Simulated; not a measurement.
# A relaxation, step by step

C₂H₈BNO, singlet, PBE0-D4/def2-TZVP. Settings:

```yaml
hamiltonian: {xc: pbe0, dispersion: d4}
relax: {f_tol: 0.005, max_steps: 200}
```

Start, a step off a saddle point along its unstable mode:

| atom | x (Å) | y (Å) | z (Å) |
| --- | --- | --- | --- |
| B1 | -0.8777 | 0.6170 | 1.0556 |
| N2 | 0.1165 | 0.0735 | 0.0759 |
| C3 | 0.4110 | -1.3283 | 0.1548 |
| C4 | 0.0943 | 0.6230 | -1.2491 |
| O5 | -0.0561 | 1.3255 | 1.8551 |
| H6 | 0.5963 | 1.0199 | 1.2831 |
| H7 | -2.0685 | 0.4485 | 1.0901 |
| H8 | -0.3591 | -1.9225 | -0.3462 |
| H9 | 1.3791 | -1.5404 | -0.3132 |
| H10 | 0.4759 | -1.6454 | 1.2020 |
| H11 | -0.6987 | 0.1696 | -1.8514 |
| H12 | 1.0555 | 0.4532 | -1.7474 |
| H13 | -0.0683 | 1.7062 | -1.2094 |

```csv
step,energy less the last (meV),largest force component (eV/Å)
1,1760.3,4.187
3,1047.5,1.491
5 (rejected trial),1021.8,1.781
7,791.0,0.246
9,776.5,0.278
11,775.1,0.064
13,770.2,0.098
15,721.9,0.159
17,563.1,0.468
19,345.7,0.641
21,140.5,0.439
23,33.6,0.370
25,5.6,0.209
27,0.3,0.015
29,0.1,0.014
31,0.1,0.005
33,0.0,0.010
34,0.0,0.001
```

Step 15, positions (Å) and forces (eV/Å):

```
atom       x       y       z      Fx      Fy      Fz
  B1  -0.717   0.670   0.953   0.069   0.045   0.085
  N2   0.262   0.138   0.008  -0.119   0.020  -0.038
  C3   0.454  -1.297   0.123   0.077   0.031   0.051
  C4   0.037   0.536  -1.367  -0.035  -0.038   0.007
  O5  -0.306   1.199   2.129  -0.159  -0.146  -0.057
  H6   0.656   1.208   2.161   0.113  -0.013   0.033
  H7  -1.905   0.655   0.754   0.042   0.119  -0.054
  H8  -0.401  -1.873  -0.269   0.023   0.000   0.006
  H9   1.345  -1.603  -0.434   0.002   0.004  -0.001
 H10   0.603  -1.582   1.167   0.005  -0.005   0.005
 H11  -0.855   0.068  -1.816  -0.002  -0.010  -0.005
 H12   0.904   0.261  -1.976   0.000  -0.005  -0.011
 H13  -0.077   1.620  -1.432  -0.018  -0.002  -0.021
```

Last step (34):

B1  (-0.501, 1.004, 0.904)
N2  (-0.056, 0.101, -0.079)
C3  (0.613, -1.147, 0.180)
C4  (-0.243, 0.364, -1.484)
O5  (-0.362, 0.829, 2.254)
H6  (0.078, 0.016, 2.512)
H7  (-1.045, 2.010, 0.550)
H8  (0.046, -1.994, -0.225)
H9  (1.610, -1.166, -0.277)
H10  (0.740, -1.322, 1.250)
H11  (-0.846, -0.420, -1.959)
H12  (0.718, 0.407, -2.012)
H13  (-0.752, 1.318, -1.616)
(Å)

Hardware: 8 CPU threads of an Intel Xeon Platinum 8488C, shared host. Wall time about 72 s.
